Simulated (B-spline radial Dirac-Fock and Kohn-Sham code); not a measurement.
**Magnetic form factor of the 4f shell of Ac³⁰⁺**

System: the Ac³⁰⁺ ion, 1s2 2s2 2p6 3s2 3p6 3d10 4s2 4p6 4d10 4f13.

Input file task.json (cfg lists n, l and occupation; rrms is the nuclear radius in fm):

```json
{"items": [{
  "Z": 89,
  "q": 30,
  "cfg": [[1, 0, 2], [2, 0, 2], [2, 1, 6], [3, 0, 2], [3, 1, 6], [3, 2, 10], [4, 0, 2], [4, 1, 6], [4, 2, 10], [4, 3, 13]],
  "A": 227,
  "rrms": 5.6697,
  "do": ["scatter"],
  "s": [0.0, 0.04, 0.06, 0.07, 0.09, 0.12, 0.15, 0.2, 0.25, 0.32, 0.41, 0.53, 0.68, 0.87, 1.11, 1.42, 1.82, 2.33, 2.98, 3.81, 4.88, 6.24, 7.99],
  "pz": [0, 0.1, 0.2, 0.3, 0.4, 0.5, 0.6, 0.8, 1.0, 1.2, 1.4, 1.6, 1.8, 2.0, 2.5, 3.0, 4.0, 5.0, 7.0, 10.0, 15.0, 20.0, 30.0, 40.0, 60.0, 100.0],
  "hv_scatter": [2000, 5000, 8047.8, 17479.3, 20000, 50000, 100000, 500000]
}]}
```

Command: `python xray_run.py task.json out`

Method: configuration-average Dirac-Fock orbitals. Computed with a radial finite-basis atomic code. ⟨j_K⟩ is the integral of the 4f radial density with the spherical Bessel function j_K(4πsr), s = sin θ/λ.

Hund's rules give S = 1/2, L = 3, J = 7/2 for 4f13, so g = 1.143, and the dipole approximation is F = ⟨j0⟩ + C₂⟨j2⟩ with C₂ = (2 − g)/g = 0.750.

```tsv
s (Å⁻¹)	⟨j0⟩	⟨j2⟩	⟨j4⟩	⟨j6⟩	F (dipole)
0	1.0000	0.0000	0.0000	0.0000	1.0000
0.04	0.9983	0.0007	0.0000	0.0000	0.9988
0.06	0.9961	0.0016	0.0000	0.0000	0.9973
0.07	0.9947	0.0021	0.0000	0.0000	0.9963
0.09	0.9913	0.0035	0.0000	0.0000	0.9939
0.12	0.9845	0.0062	0.0000	0.0000	0.9892
0.15	0.9759	0.0096	0.0000	0.0000	0.9831
0.2	0.9576	0.0168	0.0001	0.0000	0.9702
0.25	0.9346	0.0258	0.0003	0.0000	0.9539
0.32	0.8951	0.0410	0.0007	0.0000	0.9258
0.41	0.8337	0.0640	0.0019	0.0000	0.8816
0.53	0.7378	0.0981	0.0048	0.0002	0.8114
0.68	0.6057	0.1412	0.0114	0.0006	0.7116
0.87	0.4382	0.1872	0.0250	0.0022	0.5786
1.11	0.2549	0.2202	0.0485	0.0067	0.4200
1.42	0.0910	0.2190	0.0806	0.0179	0.2553
```

Radial moments of the shell: ⟨r²⟩ = 0.1469, ⟨r⁴⟩ = 0.03623, ⟨r⁶⟩ = 0.01360 in powers of bohr.
